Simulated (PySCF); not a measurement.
A series of derivatives of F[SiH]1CCCO1

Parent skeleton `[F:1][SiH:2]1[CH2:3][CH2:4][CH2:5][O:6]1`; one hydrogen on atom 3 is replaced by X. Hydrogens on one atom are averaged.

- GFN2-xTB structure
- PBE0/pcSseg-1 with gauge-including orbitals
- program: PySCF 2.14
- no solvent model, non-relativistic Hamiltonian, single conformer

δ = σ(ref) − σ, references computed at the same level: CFCl3 for 19F (170.95 ppm); TMS for 29Si (349.16 ppm) and 13C (186.93 ppm) and 1H (31.72 ppm); H2O for 17O (336.08 ppm).

Problem. Give δ (ppm) for X = allyl, vinyl, CH2OCH3, ethynyl, isopropenyl, propynyl, COOH, iPr.

Solution. 
| X | SMILES | F1 | Si2 | C3 | C4 | C5 | O6 | H(Si2) | H(C3) | H(C4) |
| --- | --- | --- | --- | --- | --- | --- | --- | --- | --- | --- |
| allyl | C=CC[C@@H]1CCO[Si@H]1F | -158.2 | 7.8 | 31.4 | 38.5 | 70.0 | 80.2 | 4.99 | 1.19 | 1.85 |
| vinyl | C=C[C@@H]1CCO[Si@H]1F | -164.0 | 1.9 | 39.3 | 38.8 | 70.6 | 81.0 | 4.85 | 2.17 | 1.95 |
| CH2OCH3 | COC[C@@H]1CCO[Si@H]1F | -162.1 | 3.9 | 32.2 | 37.5 | 71.0 | 78.9 | 4.80 | 1.71 | 1.99 |
| ethynyl | C#C[C@@H]1CCO[Si@H]1F | -147.8 | 0.0 | 16.5 | 37.4 | 68.6 | 77.5 | 4.91 | 2.21 | 2.08 |
| isopropenyl | C=C(C)[C@@H]1CCO[Si@H]1F | -158.4 | 3.8 | 39.7 | 33.2 | 70.0 | 76.6 | 4.78 | 1.96 | 2.01 |
| propynyl | CC#C[C@@H]1CCO[Si@H]1F | -148.5 | 0.4 | 17.1 | 37.7 | 68.6 | 76.2 | 4.84 | 2.18 | 2.00 |
| COOH | O=C(O)[C@@H]1CCO[Si@H]1F | -149.8 | -1.1 | 34.4 | 31.5 | 70.6 | 79.5 | 4.91 | 2.51 | 2.20 |
| iPr | CC(C)[C@@H]1CCO[Si@@H]1F | -166.0 | 2.2 | 39.8 | 35.5 | 69.7 | 80.0 | 4.97 | 0.46 | 1.78 |

Problem. Which position responds most, and to which substituents?

Solution. C3: from 16.5 ppm with ethynyl to 39.8 ppm with iPr.

Unscaled 19F shifts against computed CFCl3 carry errors that often reach 10 to 50 ppm. Experimental scales use liquid or dissolved standards, which lie at an offset from isolated H2O (liquid H2O: subtract about 36 ppm).

Time and hardware: 8 timed runs behind this (PBE0/pcSseg-1 NMR shielding; inputs of 15 to 22 atoms) took 51 s to 2.1 min of wall time each (median 74 s), on one thread of various Arm Neoverse and Intel Xeon processors. The hosts were shared with other jobs, which can slow a run.
